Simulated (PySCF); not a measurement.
This PySCF input asks for the NMR shieldings of SMILES CSC1([SiH2]S)CCC1, C5H12S2Si; the geometry comes from GFN2-xTB.

```python
import basis_set_exchange as bse
import numpy as np
from pyscf import gto, dft
from pyscf.prop import nmr

atoms = """
C     2.558465    0.647993   -0.070026
S     1.288842    0.233169   -1.298248
C    -0.154292   -0.097521   -0.211736
Si   -0.679952    1.431111    0.797629
S    -0.799664    3.108165   -0.523659
C    -1.315096   -0.739679   -0.993493
C    -1.410831   -1.818911    0.091154
C    -0.041422   -1.381753    0.625670
H     3.512606    0.599458   -0.585274
H     2.531588   -0.081619    0.733646
H     2.394785    1.651663    0.312688
H     0.295579    1.699654    1.852766
H    -2.010328    1.219253    1.349530
H    -0.098572    2.552259   -1.504460
H    -2.196963   -0.121041   -1.151609
H    -0.988845   -1.136740   -1.953787
H    -1.482118   -2.845516   -0.261311
H    -2.213318   -1.628754    0.800948
H     0.762832   -2.031906    0.282628
H     0.041556   -1.248605    1.703908
"""
names = dict.fromkeys(["C", "S", "Si", "H"], "pcSseg-1")
basis = {el: gto.basis.parse(bse.get_basis(n, elements=[el], fmt="nwchem")) for el, n in names.items()}
mol = gto.M(atom=atoms, basis=basis, charge=0, verbose=0)
mf = dft.RKS(mol, xc="PBE0")
mf.grids.level = 2
mf.grids.alignment = dft.numint.BLKSIZE   # the property module wants whole blocks of grid points
mf.conv_tol = 1e-9
mf.kernel()

calc = nmr.RKS(mf)   # GIAO
C = mf.mo_coeff
Co = C[:, mf.mo_occ > 0]
resp = mf.gen_response(singlet=True, hermi=2)
def vind(x):   # induced exchange potential for any number of trial vectors
    d = np.einsum("pi,xij,qj->xpq", C, 2 * x.reshape(-1, C.shape[1], Co.shape[1]), Co, optimize=True)
    return np.einsum("xpq,pi,qj->xij", resp(d - d.transpose(0, 2, 1)), C, Co, optimize=True).ravel()
mo1, _ = nmr.rhf.solve_mo1(calc, with_cphf=vind)
sigma = calc.kernel(mo1)
for i, s in enumerate(sigma):   # ppm
    print("%2d %-2s %9.2f" % (i, mol.atom_pure_symbol(i), np.trace(s) / 3))
```

Q: Give the expected output.

A: 
```
 0 C     170.06
 1 S     478.13
 2 C     148.49
 3 Si    375.80
 4 S     805.01
 5 C     155.41
 6 C     170.09
 7 C     152.39
 8 H      30.02
 9 H      29.91
10 H      29.59
11 H      26.89
12 H      26.93
13 H      30.32
14 H      29.55
15 H      29.64
16 H      29.61
17 H      29.67
18 H      29.18
19 H      29.45
```

These numbers come from an equivalent density-fitted implementation of the same equations, which agrees with the script to about 0.01 ppm for H and up to a few tenths of a ppm for heavy atoms, so last digits may differ.

Q: Turn these shieldings into chemical shifts. Shifts are taken against calculated references (same method and geometry level): ¹³C (186.93 ppm), ²⁹Si (349.16 ppm), ¹H (31.72 ppm) against TMS; ³³S (503.73 ppm) vs CS2.

A: Averaging equivalent atoms: C 2: 38.4; C 5/7: 33.0; C 0: 16.9; C 6: 16.8; S 1: 26; S 4: -301; Si 3: -26.6; H 11/12: 4.81; H 15/18: 2.30; H 14/19: 2.22; H 16: 2.11; H 17: 2.04; H 8/9/10: 1.88; H 13: 1.40 ppm. 

Size and cost of the density-fitted run: 217 basis functions, 86 s wall time on 1 thread of an Arm Neoverse N1, shared host; peak memory 0.9 GiB.
